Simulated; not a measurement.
`CC1=CCCCC1` + `O[SiH](Cl)[GeH3]` → `CO[SiH](Cl)[GeH3]` + `C1=CCCCC1`  (substitution at a C–C bond)

Gas-phase electronic energies from the program, PBE0-D4/def2-TZVP geometries. CCSD(T)/CBS adds triple-zeta CCSD(T) − MP2 to the extrapolated MP2 energy (def2 sets, frozen cores). DFT in def2-TZVPP. B3LYP here is the variant with VWN-RPA as its local correlation; programs differ in this. For Ge outer-core shells are correlated without core-valence functions, which leaves a few kJ/mol of doubt a bond. Scalar relativity is left out up to krypton. Each species was taken in one conformer, which may not be the lowest.

```json
{"level": "PBE-D4", "ΔE (kcal/mol)": "17.8", "difference from CCSD(T)/CBS": "-0.2"}
{"level": "r2SCAN-D4", "ΔE (kcal/mol)": "18.0", "difference from CCSD(T)/CBS": "0.0"}
{"level": "PBE0-D4", "ΔE (kcal/mol)": "18.1", "difference from CCSD(T)/CBS": "0.1"}
{"level": "B3LYP-D4", "ΔE (kcal/mol)": "16.3", "difference from CCSD(T)/CBS": "-1.7"}
{"level": "ωB97X-V", "ΔE (kcal/mol)": "16.8", "difference from CCSD(T)/CBS": "-1.2"}
{"level": "ωB97M-V", "ΔE (kcal/mol)": "17.6", "difference from CCSD(T)/CBS": "-0.4"}
{"level": "B2PLYP", "ΔE (kcal/mol)": "17.0", "difference from CCSD(T)/CBS": "-1.0"}
{"level": "PBE", "ΔE (kcal/mol)": "17.6", "difference from CCSD(T)/CBS": "-0.4"}
{"level": "r2SCAN", "ΔE (kcal/mol)": "17.9", "difference from CCSD(T)/CBS": "-0.1"}
{"level": "PBE0", "ΔE (kcal/mol)": "17.9", "difference from CCSD(T)/CBS": "-0.1"}
{"level": "B3LYP", "ΔE (kcal/mol)": "16.0", "difference from CCSD(T)/CBS": "-2.0"}
{"level": "HF/def2-TZVPP", "ΔE (kcal/mol)": "14.3", "difference from CCSD(T)/CBS": "-3.7"}
{"level": "MP2/def2-TZVPP", "ΔE (kcal/mol)": "19.4", "difference from CCSD(T)/CBS": "1.4"}
{"level": "SCS-MP2/def2-TZVPP", "ΔE (kcal/mol)": "17.7", "difference from CCSD(T)/CBS": "-0.3"}
{"level": "CCSD/def2-TZVPP", "ΔE (kcal/mol)": "17.2", "difference from CCSD(T)/CBS": "-0.8"}
{"level": "CCSD(T)/def2-TZVPP", "ΔE (kcal/mol)": "17.6", "difference from CCSD(T)/CBS": "-0.4"}
{"level": "HF/def2-QZVPP", "ΔE (kcal/mol)": "14.3", "difference from CCSD(T)/CBS": "-3.7"}
{"level": "MP2/def2-QZVPP", "ΔE (kcal/mol)": "19.6", "difference from CCSD(T)/CBS": "1.6"}
{"level": "SCS-MP2/def2-QZVPP", "ΔE (kcal/mol)": "17.9", "difference from CCSD(T)/CBS": "-0.1"}
{"level": "HF/CBS(def2)", "ΔE (kcal/mol)": "14.3", "difference from CCSD(T)/CBS": "-3.7"}
{"level": "MP2/CBS(def2)", "ΔE (kcal/mol)": "19.8", "difference from CCSD(T)/CBS": "1.8"}
{"level": "CCSD/CBS(def2)", "ΔE (kcal/mol)": "17.7", "difference from CCSD(T)/CBS": "-0.3"}
{"level": "CCSD(T)/CBS", "ΔE (kcal/mol)": "18.0", "difference from CCSD(T)/CBS": "0"}
```

Largest T1 diagnostic among the species: 0.012.

In def2-TZVPP, CCSD(T) changes the Hartree–Fock value by +3.3 kcal/mol (the triples alone add +0.4 kcal/mol) and MP2 changes it by +5.0 kcal/mol.

CCSD(T)/CBS has its own doubt, a few kJ/mol and more with outer-core shells, so smaller differences from it don't rank the levels.

Wall-clock times of runs on species here (9 to 19 atoms): PBE-D4/def2-TZVPP single point (4 runs), 2.4 to 17 s each on 2 to 4 threads, plus one NVIDIA H100 GPU for 2 of the runs; PBE0-D4/def2-TZVPP single point (4 runs), 3.3 to 14 s each on 2 to 4 threads, plus one NVIDIA H100 GPU for 2 of the runs; MP2/def2-QZVPP single point (4 runs), 4.4 to 42 s each on 2 to 4 threads, plus one NVIDIA H100 GPU for 3 of the runs; wB97M-V/def2-TZVPP single point (4 runs), 11 to 45 s each on 2 to 4 threads, plus one NVIDIA H100 GPU for 2 of the runs; CCSD(T)/def2-TZVPP single point (4 runs), 6.5 s to 2 min each on 2 to 4 threads, plus one NVIDIA H100 GPU for 3 of the runs; PBE0-D4/def2-TZVP vibrational analysis, 3.4 min on one NVIDIA H100 GPU, with 2 threads. They ran on AMD EPYC 7R13 or Arm Neoverse V1 (where recorded). Some hosts and some GPUs were shared, and the program was a development build.
